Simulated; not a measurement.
All-electron atom: the manganese ion Mn+ in [Ar] 3d5 4s1 (the NIST ground configuration).

All-electron calculation, scalar-relativistic Kohn-Sham, SOGGA, spin-polarised, spherical densities, point nucleus; open shells are filled with parallel spins first. Program: a radial shooting solver on a logarithmic mesh with Libxc functionals.

Energy parts (hartree):
part                       energy
total                 -1156.93453
kinetic                1169.72141
electron-nucleus      -2756.78559
Hartree                 480.84073
exchange-correlation    -50.71108

Orbitals (lengths in bohr, moments of r in powers of bohr; r(max) is where P^2 peaks; r(90%) holds 90 % of the orbital's charge):
| orbital | occ. | eigenvalue (hartree) | r(max) | <r> | <1/r> | r(90%) |
|---|---|---|---|---|---|---|
| 1s up | 1 | -236.2800 | 0.03990 | 0.06095 | 24.91 | 0.109 |
| 1s down | 1 | -236.2789 | 0.03990 | 0.06094 | 24.91 | 0.109 |
| 2s up | 1 | -27.59617 | 0.2328 | 0.2799 | 5.295 | 0.434 |
| 2s down | 1 | -27.51536 | 0.2325 | 0.2794 | 5.306 | 0.433 |
| 2p up | 3 | -23.42185 | 0.1885 | 0.2475 | 5.195 | 0.406 |
| 2p down | 3 | -23.36000 | 0.1883 | 0.2469 | 5.205 | 0.405 |
| 3s up | 1 | -3.50182 | 0.7366 | 0.8524 | 1.660 | 1.28 |
| 3s down | 1 | -3.30750 | 0.7374 | 0.8544 | 1.654 | 1.28 |
| 3p up | 3 | -2.35655 | 0.7524 | 0.9046 | 1.522 | 1.40 |
| 3p down | 3 | -2.16401 | 0.7538 | 0.9083 | 1.514 | 1.40 |
| 3d up | 5 | -0.59850 | 0.7598 | 1.170 | 1.150 | 2.03 |
| 3d down | 0 | -0.41317 | 0.7689 | 1.219 | 1.121 | 2.15 |
| 4s up | 1 | -0.46138 | 2.334 | 2.736 | 0.4768 | 4.07 |
| 4p up | 0 | -0.27978 | 2.846 | 3.421 | 0.3772 | 5.17 |

The highest occupied level is 4s up at -12.555 eV. Summed over all electrons, <r^2> = 25.66 bohr^2, which gives a Langevin (diamagnetic) susceptibility term of -20.3 x 10^-6 cm^3/mol. The density falls to 0.001 e/bohr^3 at r = 3.89 bohr. Spin moment in Bohr magnetons: 6.

Run time: the run behind this took 0.19 s of wall time on one thread (processor not recorded).
